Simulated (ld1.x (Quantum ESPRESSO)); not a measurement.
**Ra (Z = 88): PAW pseudisation with PBEsol, scalar-relativistic reference atom.**

```
Element                 : Ra
Generator               : ld1.x (Quantum ESPRESSO) 7.5
Type                    : PAW
Functional              : PBEsol
Relativity              : scalar-relativistic
Frozen core             : [Xe] 4f14 5d10
Valence charge          : 10
Reference configuration : 6s2 6p6 6d0 7s1.75 7p0.25
Partial waves           : 6s (bound): rcut 2.30, rcutus 3.10 bohr; 7s (bound): rcut 2.30, rcutus 3.10 bohr; 6p (bound): rcut 2.95, rcutus 3.45 bohr; 7p (bound): rcut 2.95, rcutus 3.45 bohr; 6d (bound, empty): rcut 3.40, rcutus 4.45 bohr; 6d channel at 0.2 Ry: rcut 3.40, rcutus 4.45 bohr
Local potential         : all-electron potential smoothed inside 2.45 bohr (lloc = -2)
Core correction         : Bessel-smoothed model core inside 2.05 bohr
Augmentation charge     : PSQ, inside the norm-conserving radii
```

All-electron outer shells of the reference configuration (PBEsol, scalar-relativistic, ld1.x):

```csv
shell,level (eV),outermost node (bohr),outermost maximum (bohr)
5p,-159.93,0.43,0.77
5d,-69.55,0.46,0.88
6s,-35.39,0.86,1.51
6p,-16.96,0.98,1.84
7s,-3.51,2.00,4.05
6d,-1.56,1.22,3.00
7p,-1.16,2.56,5.67
```

Task: Does the generator finish with these settings?

Result: No. ld1.x (Quantum ESPRESSO) 7.5 stopped with "new_paw_hamiltonian: negative rho": the spherical valence density built from the smooth waves and the augmentation charge turned negative at some radius.

Run time: the run behind this lasted 0.29 s of wall time on one thread (processor not recorded).
